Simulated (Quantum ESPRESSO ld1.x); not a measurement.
Species: the protactinium ion Pa74+. Configuration: [Ne] 3s2 3p5 (the NIST ground configuration).

Calculated with ld1.x of Quantum ESPRESSO 7.5: scalar-relativistic Kohn-Sham, PBE, spin-unpolarised, spherical densities, point nucleus.

Energy parts (eV):
part                      energy
total                  -555109.6
kinetic                 678054.0
electron-nucleus      -1275929.5
Hartree                  48895.2
exchange-correlation     -6129.3

Orbitals (lengths in bohr, moments of r in powers of bohr; r(max) is where P^2 peaks; r(90%) holds 90 % of the orbital's charge):
orbital  occ.  eigenvalue (eV)       <r^4>  r(90%)      <r^2>  r(max)
1s          2      -119580.351   2.065e-07  0.0256  0.0002693  0.0083
2s          2       -27377.441  0.00002729  0.0900   0.003962   0.049
2p          6       -23891.424  0.00002423  0.0873   0.003504   0.042
3s          2       -10823.406   0.0007704   0.206    0.02286   0.133
3p          5        -9821.248   0.0008453   0.212    0.02358   0.134

The highest occupied level is 3p at -9821.2 eV. The density falls to 0.001 e/bohr^3 at r = 0.46 bohr.

The run behind this needed 0.6 s of wall time on one thread (processor not recorded).
